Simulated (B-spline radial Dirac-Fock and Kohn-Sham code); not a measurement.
## Magnetic form factor of the 3d shell of Np⁶⁶⁺

System: Np⁶⁶⁺, configuration [Ar] 3d9.

Model: configuration-average Dirac-Fock orbitals. Program: an atomic code on a B-spline grid. ⟨j_K⟩ is the integral of the 3d radial density with the spherical Bessel function j_K(4πsr), s = sin θ/λ.

```
s (Å⁻¹)    ⟨j0⟩    ⟨j2⟩    ⟨j4⟩
      0  1.0000  0.0000  0.0000
   0.06  0.9995  0.0002  0.0000
   0.08  0.9991  0.0004  0.0000
   0.09  0.9988  0.0005  0.0000
   0.12  0.9979  0.0008  0.0000
   0.14  0.9971  0.0011  0.0000
   0.18  0.9953  0.0019  0.0000
   0.22  0.9929  0.0028  0.0000
   0.28  0.9886  0.0046  0.0000
   0.35  0.9822  0.0071  0.0000
   0.43  0.9732  0.0106  0.0000
   0.53  0.9596  0.0160  0.0001
   0.66  0.9381  0.0244  0.0003
   0.83  0.9039  0.0376  0.0006
   1.03  0.8559  0.0557  0.0014
   1.28  0.7864  0.0810  0.0032
   1.59  0.6902  0.1142  0.0069
```

Radial moments of the shell: ⟨r²⟩ = 0.01991, ⟨r⁴⟩ = 0.0006696, ⟨r⁶⟩ = 3.412e-05 in powers of bohr.

Values without a named source are computed, but for edge energies of neutral atoms, which are taken from tables.
